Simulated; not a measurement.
The same group exchange along the group B, Al, Ga, In.

Calculated with an electronic-structure code (gas phase, PBE0-D4/def2-TZVP geometries, no zero-point term in ΔE). CCSD(T)/CBS adds triple-zeta CCSD(T) − MP2 to the extrapolated MP2 energy (def2 sets, frozen cores). This one scheme is used for every species. DFT in def2-TZVPP. Elements past krypton have def2 core potentials. For Ga, In outer-core shells are correlated without core-valence functions, which leaves a few kJ/mol of doubt a bond. Scalar relativity is left out up to krypton. Each species was taken in one conformer, which may not be the lowest.

```csv
reaction,PBE0-D4 (kJ/mol),revPBE-D4 (kJ/mol),PBE-D4 (kJ/mol),LDA (SPW92) (kJ/mol),CCSD(T)/CBS(def2) (kJ/mol)
`CCB(F)F` + SiH₄ → `FB(F)[SiH3]` + `CC`,27,22,22,29,31
`C[CH2][Al]([F])[F]` + SiH₄ → `[F][Al]([F])[SiH3]` + `CC`,-25,-24,-27,-24,-17
`C[CH2][Ga]([F])[F]` + SiH₄ → `[F][Ga]([F])[SiH3]` + `CC`,-44,-43,-46,-42,-33
`C[CH2][In]([F])[F]` + SiH₄ → `[F][In]([F])[SiH3]` + `CC`,-70,-66,-69,-69,-59
```

Largest T1 diagnostic: 0.016, for `[F][In]([F])[SiH3]`.

Wall-clock times of runs on species here: PBE0-D4/def2-TZVP vibrational analysis (10 runs), 9 s to 2.6 min each. They ran on 2 to 4 threads of various AMD EPYC and Arm Neoverse processors (where recorded). Some shared hosts; development build.
